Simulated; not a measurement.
Rg, configuration [Hg] 5f14 6p5.75 6d10 7s1 7p0.25 (fractional occupations, a model configuration). Calculated with a radial shooting solver on a logarithmic mesh with Libxc functionals: scalar-relativistic Kohn-Sham, r2SCAN, spin-polarised, spherical densities, finite nucleus; open shells are filled with parallel spins first (spin-orbit coupling, left out, can overturn this in heavy ions); meta-GGA in the generalised Kohn-Sham scheme; Fermi nuclear charge, rms radius 6.05 fm (estimated from 0.836 A^(1/3) + 0.57 fm).

Radial electron density D(r) = 4 pi r^2 rho(r):

```
   r/bohr * D(r) (the largest magnitude, 231, reaches the edge; | marks zero)
 0.001045 |               *
 0.001236 |                  *
  0.00145 |                     *
 0.001715 |                        *
 0.002029 |                           *
   0.0024 |                               *
 0.002839 |                                  *
 0.003359 |                                     *
 0.003973 |                                       *
   0.0047 |                                        *
  0.00556 |                                         *
 0.006577 |                                        *
  0.00778 |                                      *
 0.009203 |                                    *
   0.0108 |                                  *
  0.01278 |                                  *
  0.01511 |                                   *
  0.01788 |                                       *
  0.02115 |                                             *
  0.02502 |                                                   *
  0.02959 |                                                      *
  0.03501 |                                                     *
  0.04141 |                                                 *
  0.04899 |                                            *
  0.05795 |                                           *
  0.06855 |                                              *
  0.08109 |                                                    *
  0.09516 |                                                      *
   0.1126 |                                                *
   0.1332 |                                        *
   0.1575 |                                    *
   0.1863 |                                       *
   0.2204 |                                          *
   0.2607 |                                    *
   0.3084 |                         *
   0.3649 |                 *
   0.4316 |                *
   0.5106 |                 *
    0.604 |               *
   0.7145 |           *
   0.8384 |       *
   0.9918 |     *
    1.173 |    *
    1.388 |  *
    1.642 | *
    1.942 | *
    2.297 |*
    2.718 |*
    3.215 *
    3.803 *
    4.499 *
    5.322 *
    6.245 *
    7.387 *
    8.739 *
    10.34 *
    12.23 *
    14.47 *
```

D(r) has 5 maxima, at r = 0.00538, 0.0315, 0.0914, 0.217, 0.498 bohr, and minima at 0.0125, 0.0561, 0.156, 0.411 bohr, inside which lie 1.78, 10.53, 30.22, 62.72 electrons.

The run behind this needed 0.42 s on one thread (processor not recorded).
